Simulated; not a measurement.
Effect of the nuclear size on neutral fermium, [Rn] 5f12 7s2. Method: Dirac Kohn-Sham, BLYP, spin-unpolarised, spherical densities, finite nucleus; open shells are shared between the two j in proportion to 2j + 1; Fermi nuclear charge, rms radius 5.89 fm; computed with a radial shooting solver on a logarithmic mesh with Libxc functionals. The rms radius is varied about that value; shifts are against it.

| rms radius (fm) | total energy shift (eV) | density at nucleus (e/bohr^3) | 1s1/2 shift (meV) | 2s1/2 shift (meV) | 6s1/2 shift (meV) | 6p1/2 shift (meV) | 7s1/2 shift (meV) | 5f7/2 shift (meV) | 7p1/2 (empty) shift (meV) |
|---|---|---|---|---|---|---|---|---|---|
| 5.1319 | -192 | 1.339e+07 | -72400 | -13400 | -45.3 | -0.458 | -1.93 | 6.26 | 1.10 |
| 5.6204 | -68.6 | 1.257e+07 | -25800 | -4760 | -16.1 | -0.167 | -0.688 | 2.23 | 0.391 |
| 5.8852 | 0 | 1.218e+07 | 0.000 | 0.000 | 0.000 | 0.000 | 0.000 | 0.000 | 0.000 |
| 6.2972 | 109 | 1.162e+07 | 40900 | 7530 | 25.5 | 0.271 | 1.09 | -3.53 | -0.619 |
| 6.9092 | 274 | 1.09e+07 | 103000 | 19000 | 64.4 | 0.701 | 2.74 | -8.91 | -1.56 |

Slopes of the eigenvalues against <r^2> in GHz/fm^2, as finite differences over the two radii next to the reference (eigenvalue slopes, not the field-shift constants of lines): 1s1/2 2000000, 2s1/2 368000, 6s1/2 1250, 6p1/2 13.1, 7s1/2 53.2, 5f7/2 -173, 7p1/2 (empty) -30.3.

Cost: 5 timed runs behind this took 0.3 s of wall time each, on one thread of Arm Neoverse N1. The hosts were shared with other jobs.
